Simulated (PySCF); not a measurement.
**How methods differ on the ionisation energy of Cf⁷²⁺**

Cf⁷²⁺ [Ar] 3d8 [3d3/2^4 3d5/2^4, M_J = 4] → Cf⁷³⁺ [Ar] 3d7 [3d3/2^4 3d5/2^3, M_J = 9/2], as a difference of total energies. Calculation: PySCF 2.14, in an even-tempered Gaussian basis (15 s from 27 bohr⁻², ratio 2.8; 13 p from 35 bohr⁻², ratio 2.8; 8 d from 35 bohr⁻², ratio 2.8; 3 f from 120 bohr⁻², ratio 3); the two-component X2C-1e Hamiltonian. Correlated levels: [Ne] frozen; the 72 highest virtual spinors dropped. "Screened" scales the spin-orbit matrix elements by Boettger's factors to mimic the two-electron term; Breit and QED terms are absent.

```json
{"method": "GHF (spin-free)", "ionisation energy (eV)": "9197.6"}
{"method": "GMP2 (spin-free)", "ionisation energy (eV)": "9198.8"}
{"method": "GHF (screened spin-orbit)", "ionisation energy (eV)": "9094.3"}
{"method": "GMP2 (screened spin-orbit)", "ionisation energy (eV)": "9095.4"}
```

Breit and QED terms and the two-electron picture change are absent.

The spin-free rows relax to the high-spin LS determinant and lack the spin-orbit shift.

The labels give the starting determinants; with spin-orbit coupling the two ends relaxed to ⟨J²⟩ = 20.00, ⟨L²⟩ = 13.59, ⟨S²⟩ = 1.89 and ⟨J²⟩ = 24.75, ⟨L²⟩ = 16.81, ⟨S²⟩ = 2.53.

For comparison: 9090 ± 70 eV (theoretical estimate listed by NIST; NIST Atomic Spectra Database, ionization energies).
